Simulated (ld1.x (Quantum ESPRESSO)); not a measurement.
**Transferability test, TM semilocal potential for Np**

Np, norm-conserving Troullier–Martins (semilocal form), made with ld1.x (Quantum ESPRESSO) 7.5 (LDA (PZ), scalar-relativistic). Core [Xe] 4f14 5d10, reference 5f4 6s2 6p6 6d1 7s0 7p0 (charge +2). Waves: 6s (bound): rc 1.50 bohr; 6p (bound): rc 1.75 bohr; 5f (bound): rc 1.05 bohr; 6d (bound): rc 2.55 bohr. Local part: the d channel. Core correction: Bessel-smoothed model core inside 0.55 bohr.

Energies are relative to the spin-unpolarised reference configuration 5f4 6s2 6p6 6d1 7s0 7p0; without spin polarisation the order of configurations can differ from experiment. Spin-polarised rows fill each open shell by Hund’s rule, majority spin first.

```tsv
valence configuration	charge	ΔE all-electron (eV)	error AE − PS (meV)
5f4 6s2 6p6 6d1 7s2 7p0	0	-19.605	+148
5f4 6s2 6p6 6d1 7s1 7p0	+1	-12.557	+95
5f4 6s2 6p6 6d0 7s0 7p0	+3	18.575	-13
5f4 6s1 6p6 6d1 7s2 7p0	+1	35.669	+198
5f4 6s2 6p6 6d1.5 7s1.5 7p0	0	-18.556	+109
5f4 6s2 6p6 6d1 7s1.5 7p0	+0.5	-16.738	+126
5f3 6s2 6p6 6d1 7s2 7p0	+1	-9.842	+262
5f4 6s2 6p6 6d1 7s2 7p0 (spin-polarised)	0	-21.868	+167
```

**Question.** What are ΔE and the potential's error for 5f4 6s2 6p6 6d1 7s0 7p0 (spin-polarised)?

**Answer.** ΔE = -2.438 eV all-electron; the error (AE − PS) is +29 meV.

Levels in the configuration 5f4 6s2 6p6 6d1 7s2 7p0 (spin-polarised):

```
  level  all-electron (eV)  pseudo (eV)
  5f up             -5.132       -5.026
  6s up            -50.935      -50.898
  6p up            -24.759      -24.732
  6d up             -2.749       -2.717
  7s up             -4.691       -4.730
6s down            -48.823      -48.666
6p down            -22.992      -22.857
7s down             -4.121       -4.141
```

The calculation behind this took 2.2 s on one thread (processor not recorded).
